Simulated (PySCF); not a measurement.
Metal–ligand bonds in Hf(F)3–Y. Isolated molecules, 0 K electronic values unless said otherwise. One relaxed conformer stands for each flexible species; it need not be the lowest. Multiplicities are imposed; where one is given, others were not computed. Strings in code marks are SMILES.

The LUMO from two functionals at the same geometries (PBE-D3(BJ)/def2-SVP), both in PySCF: PBE-D3(BJ)/def2-TZVP and B3LYP-D3(BJ)/def2-TZVP. B3LYP has the VWN-RPA correlation part, as in Gaussian. 

```csv
species,PBE-D3(BJ)/def2-TZVP (eV),B3LYP-D3(BJ)/def2-TZVP (eV)
Y = Cl,-2.18,-1.57
Y = NH2,-1.57,-1.01
Y = OCH3 ([Hf(F)3(OCH3)]),-1.26,-0.90
Y = N(CH3)2 ([Hf(F)3(N(CH3)2)]),-1.44,-0.78
```

Over these rows, drawn at random from the members with no instability flagged (it was tested for open shells, ions and some series alone), PBE minus B3LYP-D3(BJ): mean -0.55 eV, from -0.66 eV to -0.36 eV.
